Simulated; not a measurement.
`OC1=N[SiH]1O`. Total charge 0; spin multiplicity 1.

Z-matrix (Å, degrees):
```
Si
O 1 1.627
C 1 1.764 2 126.2
N 1 1.750 2 122.7 3 -52.8
H 1 1.469 2 105.6 3 160.1
H 2 0.960 1 118.1 3 21.5
O 3 1.320 1 163.4 2 73.6
H 7 0.973 3 107.2 1 -174.4
```

**Question.** List the harmonic frequencies (cm⁻¹, unscaled) at PBE0-D4/def2-TZVP. (Estimate.)

**Answer.** The calculation gave: 177, 262, 344, 384, 428, 623, 654, 687, 769, 809, 899, 974, 1193, 1430, 1627, 2312, 3684, 3909.

**Question.** Is this a minimum?

**Answer.** Yes, all 18 modes are real.

**Question.** Give the ideal-gas thermochemistry at 298.15 K and 1 bar (rigid rotor, harmonic oscillator; point group C1, symmetry number 1).

**Answer.** Zero-point energy 126.6 kJ/mol; H(298) − E = 143.7 kJ/mol; entropy 310.4 J/(mol·K), of which translation 164.9, rotation 108.2, vibration 37.4; G(298) − E = 51.1 kJ/mol.

**Question.** And at 400, 500, 600, 800 and 1000 K?

**Answer.** 
```csv
T (K),H − E (kJ/mol),S (J/mol/K),G − E (kJ/mol)
400,153.7,339.2,18.0
500,165.0,364.4,-17.2
600,177.4,386.9,-54.8
800,204.5,425.8,-136.2
1000,233.6,458.3,-224.7
```

**Question.** Rotational constants (cm⁻¹)?

**Answer.** 0.4065, 0.08571, 0.08034.

Wall times of runs on this molecule (8 atoms): PBE0-D4/def2-TZVP relaxation, 32 s; PBE0-D4/def2-TZVP vibrational analysis, 1.7 min. They ran on 2 threads of Arm Neoverse V2. The hosts were shared, and the program was a development build.
